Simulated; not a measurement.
Consider the ligand exchange at a Ga–C bond: `N=C=[CH][GaH2]` + `O[SiH](S)Cl` → `S[SiH](Cl)[O][GaH2]` + `C=C=N`.

Isolated molecules relaxed with PBE0-D4/def2-TZVP; ΔE leaves out vibrations. CBS: MP2 limit from def2 TZ/QZ plus the TZ coupled-cluster correction, frozen cores. This one scheme is used for every species. Functionals use def2-TZVPP. For Ga outer-core shells are correlated without core-valence functions, which leaves a few kJ/mol of doubt a bond. Scalar relativity is left out up to krypton. Each species was taken in one conformer, which may not be the lowest.

```csv
level,ΔE (kJ/mol)
r2SCANh,-48.2
CCSD(T)/def2-SVP,-67.6
```

(1) What does CCSD(T)/CBS give? (Estimate.)

Largest T1 diagnostic among the species: 0.015.

## Answers

(1) The calculation gave: -52.3 kJ/mol. The listed levels differ from it by 4.1, -15.3 kJ/mol.

From BLYP to BHLYP (50 % exact exchange), in def2-TZVPP and without D4, ΔE moves by −6.7 kJ/mol. Leaving LDA and LC-ωPBE aside and taking each functional with its dispersion term where it has one, the values, not all of them listed here, spread over 18.5 kJ/mol, from BHLYP-D4 to PBE-D4. LDA lies +3.8 kJ/mol from PBE without D4.

CCSD(T)/CBS has its own doubt, a few kJ/mol and more with outer-core shells, so smaller differences from it don't rank the levels.

Wall times of runs on species here (6 to 9 atoms): PBE-D4/def2-TZVPP single point (4 runs), 0.6 to 3.1 s each; PBE0-D4/def2-TZVP vibrational analysis (4 runs), 15 s to 2.6 min each. They ran on 2 to 4 threads of Arm Neoverse V1 or Arm Neoverse V2. The hosts were shared, so the times are rough. The program was a development build.
